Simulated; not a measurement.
W(NH)2(CH2SiH3)2 (C₂H₁₂N₂Si₂W). Charge 0, multiplicity 1. Geometry r2SCAN-D4/def2-SVP.

```csv
atom,x (Å),y (Å),z (Å)
W1,0.115,-0.142,-0.140
N2,-0.014,-1.846,0.291
H3,0.183,-2.836,0.161
N4,1.099,0.166,-1.568
H5,1.686,-0.120,-2.350
C6,1.039,0.846,1.489
Si7,2.759,0.281,2.004
H8,1.086,1.922,1.228
H9,0.361,0.723,2.358
H10,2.729,-1.147,2.441
H11,3.720,0.414,0.868
H12,3.280,1.103,3.145
C13,-1.844,0.543,-0.564
Si14,-2.799,-0.311,-1.942
H15,-2.424,0.436,0.375
H16,-1.763,1.621,-0.808
H17,-2.057,-0.220,-3.235
H18,-3.010,-1.753,-1.612
H19,-4.145,0.319,-2.140
```

In the def2 sets W takes a core potential; there is no spin–orbit coupling.

Q: Estimate the orbital energies around the gap (eV) with PBE-D4/def2-TZVP, PBE0-D4/def2-SVP, PBE0-D4/def2-TZVP, CAM-B3LYP-D4/def2-TZVP, ωB97M-V/def2-TZVP.

A: 
| orbital | PBE-D4/def2-TZVP | PBE0-D4/def2-SVP | PBE0-D4/def2-TZVP | CAM-B3LYP-D4/def2-TZVP | ωB97M-V/def2-TZVP |
| --- | --- | --- | --- | --- | --- |
| HOMO−9 | -8.34 | -9.72 | -9.70 | -11.12 | -12.05 |
| HOMO−8 | -8.14 | -9.54 | -9.51 | -10.92 | -11.85 |
| HOMO−7 | -8.01 | -9.33 | -9.36 | -10.80 | -11.65 |
| HOMO−6 | -8.00 | -9.31 | -9.34 | -10.79 | -11.63 |
| HOMO−5 | -7.65 | -8.96 | -8.97 | -10.37 | -11.28 |
| HOMO−4 | -7.60 | -8.93 | -8.92 | -10.30 | -11.26 |
| HOMO−3 | -7.55 | -8.90 | -8.89 | -10.28 | -11.17 |
| HOMO−2 | -7.07 | -8.35 | -8.38 | -9.77 | -10.70 |
| HOMO−1 | -6.64 | -7.90 | -7.92 | -9.25 | -10.19 |
| HOMO | -6.22 | -7.35 | -7.42 | -8.74 | -9.66 |
| LUMO | -2.50 | -1.63 | -1.69 | -0.65 | 0.25 |
| LUMO+1 | -1.48 | -0.46 | -0.58 | 0.56 | 1.38 |
| LUMO+2 | -0.89 | -0.02 | -0.08 | 0.89 | 1.52 |
| LUMO+3 | -0.67 | 0.34 | 0.10 | 0.97 | 1.77 |
| LUMO+4 | -0.59 | 0.53 | 0.24 | 1.27 | 2.09 |
| LUMO+5 | -0.40 | 0.79 | 0.44 | 1.45 | 2.27 |

Wall times with 19 atoms in the input: PBE0-D4/def2-SVP single point, 4.8 s; PBE-D4/def2-TZVP single point, 5.5 s; PBE0-D4/def2-TZVP single point, 9.5 s; CAM-B3LYP-D4/def2-TZVP single point, 12 s; wB97M-V/def2-TZVP single point, 28 s. They ran on 4 threads of Arm Neoverse V1. Launch command: `dft run in.yaml --threads 4 --pin off --events-out ev --progress --plain --max-ram 4787MiB`. This isn't a like-for-like benchmark. The hosts were shared with other jobs. The program was a development build.
